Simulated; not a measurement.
Harmonic frequencies (cm⁻¹) at PBE0-D4/def2-TZVP from the program: 46, 176, 228, 391, 513, 727, 774, 858, 974, 984, 995, 1164, 1344, 1361, 1464, 1480, 2580, 3070, 3159, 3170, 3904.

Each molecule was computed in one conformer, which needn't be the lowest.

Problem. Which molecule is it?
A. `BSCO`
B. `COBS`
C. `CB(O)S`
D. `CSBO`

Solution. D.

Wall times of runs on species here: PBE0-D4/def2-TZVP vibrational analysis (4 runs), 87 s to 2 min each. They ran on 2 threads of Arm Neoverse V1 or Arm Neoverse V2 (where recorded). Some shared hosts; development build.
